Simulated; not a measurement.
`F[SiH](F)S` + `OC(O)CF` → `FC[SiH](F)S` + `OC(O)F`  (formal exchange of groups at the Si–F bond)

Program: an electronic-structure code. Geometries: PBE0-D4/def2-TZVP. ΔE: electronic, gas phase. CCSD(T)/CBS adds triple-zeta CCSD(T) − MP2 to the extrapolated MP2 energy (def2 sets, frozen cores). Functionals use def2-TZVPP. B3LYP here is the variant with VWN-RPA as its local correlation; programs differ in this. Each species was taken in one conformer, which may not be the lowest.

```tsv
level	ΔE (kJ/mol)	difference from CCSD(T)/CBS
PBE-D4	154.3	-25.4
r2SCAN-D4	166.8	-12.9
PBE0-D4	161.0	-18.7
B3LYP-D4	166.8	-12.9
ωB97X-V	167.1	-12.6
ωB97M-V	168.5	-11.2
B2PLYP	174.2	-5.5
PBE	155.0	-24.7
r2SCAN	167.1	-12.6
PBE0	161.8	-17.9
B3LYP	168.0	-11.7
HF/def2-TZVPP	178.9	-0.8
MP2/def2-TZVPP	182.6	2.9
SCS-MP2/def2-TZVPP	181.5	1.8
CCSD/def2-TZVPP	177.7	-2.0
CCSD(T)/def2-TZVPP	175.9	-3.8
HF/def2-QZVPP	181.6	1.9
MP2/def2-QZVPP	185.8	6.1
SCS-MP2/def2-QZVPP	184.8	5.1
HF/CBS(def2)	182.0	2.3
MP2/CBS(def2)	186.4	6.7
CCSD/CBS(def2)	181.6	1.9
CCSD(T)/CBS	179.7	0
```

Largest T1 diagnostic among the species: 0.012.

From PBE to PBE0 (25 % exact exchange), in def2-TZVPP and without D4, ΔE moves by +6.7 kJ/mol.

CCSD(T)/CBS has its own doubt, a few kJ/mol and more with outer-core shells, so smaller differences from it don't rank the levels.

Wall times of runs on species here (6 to 10 atoms): PBE-D4/def2-TZVPP single point (4 runs), 1.8 to 1.9 s each; PBE0-D4/def2-TZVP vibrational analysis (3 runs), 60 s to 1.9 min each. They ran on 2 to 4 threads of Arm Neoverse V1 or Arm Neoverse V2 (where recorded). Some hosts were shared, and the program was a development build.
